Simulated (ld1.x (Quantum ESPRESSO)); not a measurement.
# PBE PAW dataset for Au (Z = 79), fully relativistic all-electron reference.

- Element: Au (Z = 79)
- Generator: ld1.x (Quantum ESPRESSO) 7.5
- Type: PAW
- Functional: PBE
- Relativity: fully relativistic
- Frozen core: [Xe] 4f14
- Valence charge: 11
- Reference configuration: 5d10 6s1 6p0
- Partial waves: 6s (bound): rcut 1.65, rcutus 1.95 bohr; 6s channel at 3.25 Ry: rcut 1.65, rcutus 1.95 bohr; 6p (bound, empty): rcut 3.55, rcutus 4.00 bohr; 6p channel at 2.85 Ry: rcut 3.55, rcutus 4.00 bohr; 5d (bound): rcut 1.60, rcutus 1.75 bohr; 5d channel at 2.8 Ry: rcut 1.60, rcutus 1.75 bohr
- Local potential: all-electron potential smoothed inside 1.65 bohr (lloc = -1)
- Core correction: Bessel-smoothed model core inside 1.35 bohr
- Augmentation charge: PSQ, inside the norm-conserving radii

Open shells are filled in proportion to 2j + 1 (rel_dist='average').

All-electron outer shells of the reference configuration (PBE, scalar-relativistic, ld1.x):

| shell | level (eV) | outermost node (bohr) | outermost maximum (bohr) |
| --- | --- | --- | --- |
| 4f | -81.12 | – | 0.37 |
| 5p | -59.78 | 0.52 | 0.96 |
| 5d | -6.88 | 0.56 | 1.21 |
| 6s | -5.76 | 1.11 | 2.32 |
| 6p | -0.77 | 1.32 | 3.64 |

**Question.** Does this generation succeed?

**Answer.** No. ld1.x (Quantum ESPRESSO) 7.5 stopped with "run_pseudo: Errors in PS-KS equation": the pseudo-atom solver did not find the valence states with the expected number of nodes, which is the usual sign of a ghost state. Before that it printed "Warning: n=1, l=0 expected 0 nodes, found 1".

Timing: the calculation behind this lasted 1.4 s of wall time on one thread (processor not recorded).
